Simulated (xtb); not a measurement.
ClGe, charge +1, singlet, from a rough starting geometry (a state made from the parent by changing its charge).

Input for xtb:
```
$ xtb mol.xyz --gfn 2 --chrg 1 --opt vtight --json

# file mol.xyz
2

Cl     0.06036981    -0.01232053    -0.94377883
Ge    -0.05072987     0.03854438     1.03006794
```

### Question
Predict the total energy at the end of the optimisation from GFN2-xTB run with xtb 6.7.1.

### Answer
-6.0764 Eh

### Question
Give the HOMO-LUMO gap at the level GFN2-xTB.

### Answer
4.22 eV
